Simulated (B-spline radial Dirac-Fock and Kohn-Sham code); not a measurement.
# Binding energies of Lr⁷⁺

System: the Lr⁷⁺ ion, configuration [Rn] 5f10; nuclear rms radius 5.9465 fm (A = 266).

Calculated with a radial finite-basis atomic code, using Dirac-Fock (average of configuration) total-energy differences with a finite nucleus, the Breit interaction including its frequency dependence, and self-energy and vacuum-polarisation corrections. Electron correlation is not included. Energies are counted from the vacuum level.

All terms are in eV, carry their sign (relaxation lowers the binding energy) and add up to the binding energy; ⟨r⟩ is the mean radius of the orbital in the initial state.

| subshell | −ε (Koopmans) | relaxation | Breit | self-energy | vacuum polarisation | binding energy | ⟨r⟩ (bohr) |
| --- | --- | --- | --- | --- | --- | --- | --- |
| K | 154296.8 | -115.06 | -718.73 | -550.55 | 164.81 | 153077.3 | 0.011 |
| L1 | 30446.2 | -67.84 | -95.15 | -97.98 | 28.96 | 30214.2 | 0.047 |
| L2 | 29467.1 | -74.73 | -158.06 | -15.03 | 5.21 | 29224.5 | 0.037 |
| L3 | 22631.4 | -65.79 | -75.62 | -9.11 | -0.79 | 22480.1 | 0.049 |
| M1 | 8132.7 | -38.35 | -19.82 | -22.98 | 6.91 | 8058.4 | 0.123 |
| M2 | 7681.4 | -40.32 | -33.15 | -4.17 | 1.39 | 7605.2 | 0.115 |
| M3 | 6047.1 | -35.42 | -14.83 | -2.55 | -0.25 | 5994.0 | 0.136 |
| M4 | 5354.4 | -39.63 | -13.97 | 1.29 | -0.29 | 5301.8 | 0.117 |
| M5 | 5050.2 | -38.13 | -9.30 | 0.56 | -0.26 | 5003.1 | 0.123 |
| N1 | 2335.5 | -18.01 | -4.90 | -6.37 | 1.94 | 2308.2 | 0.265 |
| N2 | 2123.1 | -18.34 | -8.30 | -1.04 | 0.38 | 2095.8 | 0.262 |
| N3 | 1668.5 | -15.79 | -3.15 | -0.61 | -0.09 | 1648.8 | 0.301 |
| N4 | 1336.4 | -16.34 | -2.58 | 0.40 | -0.09 | 1317.8 | 0.294 |
| N5 | 1256.8 | -15.64 | -1.40 | 0.22 | -0.09 | 1239.8 | 0.305 |
| N6 | 819.6 | -17.08 | -0.32 | 0.39 | -0.07 | 802.5 | 0.287 |
| N7 | 797.4 | -16.67 | 0.21 | 0.31 | -0.07 | 781.2 | 0.292 |
| O1 | 649.8 | -6.90 | -1.21 | -1.73 | 0.53 | 640.5 | 0.538 |
| O2 | 558.1 | -6.64 | -2.01 | -0.23 | 0.09 | 549.3 | 0.553 |
| O3 | 437.5 | -5.26 | -0.62 | -0.12 | -0.03 | 431.5 | 0.630 |
| O4 | 300.5 | -4.62 | -0.39 | 0.13 | -0.03 | 295.6 | 0.682 |
| O5 | 282.1 | -4.26 | -0.13 | 0.08 | -0.03 | 277.8 | 0.707 |
| O6,7 | 125.5 | -2.77 | 0.15 | 0.08 | -0.02 | 122.9 | 0.887 |
| P1 | 182.4 | -1.12 | -0.27 | -0.41 | 0.13 | 180.7 | 1.126 |
| P2 | 148.7 | -1.01 | -0.41 | -0.05 | 0.02 | 147.3 | 1.203 |
| P3 | 122.7 | -0.62 | -0.11 | -0.01 | -0.01 | 122.0 | 1.387 |

For the deepest level, K (1s), the Breit terms make up -0.470 % of the binding energy, QED -0.252 % and orbital relaxation -0.075 %.

Going to the tabulated ground configuration of the next ion removes an electron from O6,7 (5f), computed at 122.9 eV. NIST lists 121 ± 2.1 eV as the ionisation energy of this species (theoretical), -1.95 eV from the computed value, within the stated uncertainty.
